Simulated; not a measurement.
The numbers below are computed, except where a source is named.
Species: Ac43+. Configuration: [Kr] 4d10.

Level of theory: scalar-relativistic Kohn-Sham, PBE, spin-polarised, spherical densities, finite nucleus; Fermi nuclear charge, rms radius 5.6697 fm (a radial shooting solver on a logarithmic mesh with Libxc functionals).

Energy parts (eV):
part                       energy
total                  -667768.22
kinetic                 779202.20
electron-nucleus      -1591189.08
Hartree                 154195.82
exchange-correlation     -9977.15

Orbitals (lengths in bohr, moments of r in powers of bohr):
orbital,occ.,eigenvalue (eV),<r^2>
1s,2,-108882.9,0.0002873
2s,2,-21650.99,0.004312
2p,6,-18495.34,0.003792
3s,2,-6805.201,0.02727
3p,6,-5917.511,0.02875
3d,10,-5116.317,0.02378
4s,2,-2917.017,0.1136
4p,6,-2601.097,0.1261
4d,10,-2286.701,0.1281
5s,0,-1596.859,0.3523
5p,0,-1460.872,0.3926

The highest occupied level is 4d at -2286.7 eV. The electron density at the nucleus is 5.306e+06 e/bohr^3 (large components only).

The calculation behind this took 0.19 s on one thread (processor not recorded).
